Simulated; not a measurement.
Species: neutral bohrium. Configuration: [Rn] 5f14 6d5 7s1 7p1 (not the ground configuration).

Calculated with a radial shooting solver on a logarithmic mesh with Libxc functionals: scalar-relativistic Kohn-Sham, BLYP, spin-polarised, spherical densities, finite nucleus; open shells are filled with parallel spins first (spin-orbit coupling, left out, can overturn this in heavy ions); Fermi nuclear charge, rms radius 5.97 fm (estimated from 0.836 A^(1/3) + 0.57 fm).

Energy parts (hartree):
| part | energy |
|---|---|
| total | -41481.2647 |
| kinetic | 52905.9989 |
| electron-nucleus | -108757.2686 |
| Hartree | 14996.7507 |
| exchange-correlation | -626.7457 |

Orbitals (lengths in bohr, moments of r in powers of bohr; <r^-3> diverges for s and p1/2; r(max) is where P^2 peaks):
1s up: occ. 1; eigenvalue (hartree) -6242.886; r(max) 0.005940; <r^2> 0.0001649; <1/r> 166.8
1s down: occ. 1; eigenvalue (hartree) -6242.885; r(max) 0.005940; <r^2> 0.0001649; <1/r> 166.8
2s up: occ. 1; eigenvalue (hartree) -1242.894; r(max) 0.03748; <r^2> 0.002412; <1/r> 39.42
2s down: occ. 1; eigenvalue (hartree) -1242.889; r(max) 0.03748; <r^2> 0.002412; <1/r> 39.42
2p up: occ. 3; eigenvalue (hartree) -963.3780; r(max) 0.03389; <r^2> 0.002397; <r^-3> 93260; <1/r> 29.47
2p down: occ. 3; eigenvalue (hartree) -963.3739; r(max) 0.03389; <r^2> 0.002397; <r^-3> 93260; <1/r> 29.47
3s up: occ. 1; eigenvalue (hartree) -328.5988; r(max) 0.1077; <r^2> 0.01559; <1/r> 14.21
3s down: occ. 1; eigenvalue (hartree) -328.5971; r(max) 0.1077; <r^2> 0.01559; <1/r> 14.21
3p up: occ. 3; eigenvalue (hartree) -253.4604; r(max) 0.1147; <r^2> 0.01808; <r^-3> 24060; <1/r> 11.50
3p down: occ. 3; eigenvalue (hartree) -253.4587; r(max) 0.1147; <r^2> 0.01808; <r^-3> 24060; <1/r> 11.50
3d up: occ. 5; eigenvalue (hartree) -203.2281; r(max) 0.09466; <r^2> 0.01533; <r^-3> 2257; <1/r> 10.43
3d down: occ. 5; eigenvalue (hartree) -203.2251; r(max) 0.09466; <r^2> 0.01533; <r^-3> 2257; <1/r> 10.43
4s up: occ. 1; eigenvalue (hartree) -91.19405; r(max) 0.2386; <r^2> 0.06996; <1/r> 6.229
4s down: occ. 1; eigenvalue (hartree) -91.19023; r(max) 0.2386; <r^2> 0.06996; <1/r> 6.229
4p up: occ. 3; eigenvalue (hartree) -66.82643; r(max) 0.2632; <r^2> 0.08631; <r^-3> 6833; <1/r> 5.191
4p down: occ. 3; eigenvalue (hartree) -66.82291; r(max) 0.2632; <r^2> 0.08631; <r^-3> 6833; <1/r> 5.191
4d up: occ. 5; eigenvalue (hartree) -47.68954; r(max) 0.2657; <r^2> 0.09307; <r^-3> 600.5; <1/r> 4.661
4d down: occ. 5; eigenvalue (hartree) -47.68539; r(max) 0.2657; <r^2> 0.09307; <r^-3> 600.5; <1/r> 4.661
4f up: occ. 7; eigenvalue (hartree) -29.24021; r(max) 0.2250; <r^2> 0.08547; <r^-3> 140.4; <1/r> 4.313
4f down: occ. 7; eigenvalue (hartree) -29.23628; r(max) 0.2250; <r^2> 0.08547; <r^-3> 140.4; <1/r> 4.313
5s up: occ. 1; eigenvalue (hartree) -22.38928; r(max) 0.4789; <r^2> 0.2755; <1/r> 2.928
5s down: occ. 1; eigenvalue (hartree) -22.38023; r(max) 0.4789; <r^2> 0.2756; <1/r> 2.927
5p up: occ. 3; eigenvalue (hartree) -14.39687; r(max) 0.5430; <r^2> 0.3640; <r^-3> 1875; <1/r> 2.434
5p down: occ. 3; eigenvalue (hartree) -14.38885; r(max) 0.5430; <r^2> 0.3640; <r^-3> 1874; <1/r> 2.434
5d up: occ. 5; eigenvalue (hartree) -7.60074; r(max) 0.6001; <r^2> 0.4777; <r^-3> 142.2; <1/r> 2.063
5d down: occ. 5; eigenvalue (hartree) -7.59254; r(max) 0.6002; <r^2> 0.4771; <r^-3> 142.2; <1/r> 2.064
6s up: occ. 1; eigenvalue (hartree) -3.64658; r(max) 0.9760; <r^2> 1.242; <1/r> 1.278
6s down: occ. 1; eigenvalue (hartree) -3.60795; r(max) 0.9735; <r^2> 1.228; <1/r> 1.286
6p up: occ. 3; eigenvalue (hartree) -1.68736; r(max) 1.192; <r^2> 2.008; <r^-3> 317.2; <1/r> 0.9740
6p down: occ. 3; eigenvalue (hartree) -1.61518; r(max) 1.184; <r^2> 1.970; <r^-3> 327.3; <1/r> 0.9856
5f up: occ. 7; eigenvalue (hartree) -1.38215; r(max) 0.6862; <r^2> 0.8220; <r^-3> 21.43; <1/r> 1.571
5f down: occ. 7; eigenvalue (hartree) -1.36234; r(max) 0.6856; <r^2> 0.8070; <r^-3> 21.65; <1/r> 1.579
7s up: occ. 1; eigenvalue (hartree) -0.34062; r(max) 2.393; <r^2> 8.707; <1/r> 0.4547
6d up: occ. 5; eigenvalue (hartree) -0.24822; r(max) 1.663; <r^2> 5.361; <r^-3> 10.85; <1/r> 0.6038
7p up: occ. 1; eigenvalue (hartree) -0.08094; r(max) 3.556; <r^2> 23.13; <r^-3> 21.08; <1/r> 0.2818

The highest occupied level is 7p up at -2.203 eV. The density falls to 0.001 e/bohr^3 at r = 4.94 bohr. Spin moment in Bohr magnetons: 7. The electron density at the nucleus is 2.568e+07 e/bohr^3 (large components only).

Timing: the run behind this needed 0.5 s of wall time on one thread (processor not recorded).
